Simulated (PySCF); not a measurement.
Successive ionisation energies of one element at GMP2 (screened spin-orbit), starting from the ion with 22 electrons. Calculated with PySCF 2.14, two-component X2C-1e (Gaussian nucleus, no Breit or QED terms), each ion in its own even-tempered basis; GMP2 freezes the deep shells of the larger ions and drops the highest virtual spinors; eV.

7074.4, 7235.9, 7412.7, 7576.8, 8038.9, 8181.9, 8337.6, 8482.6, 9340.7, 9509.3, 9848.1, 10005.2

(1) Which element is it?

## Answers

(1) Astatine (At, Z = 85); the list starts at At⁶³⁺. The hydrogenic estimate 13.606 eV × (q + 1)²/n² with q = 63 and n = 3 gives 6192.1 eV for the first entry, a lower bound because the other electrons screen the nucleus only in part.
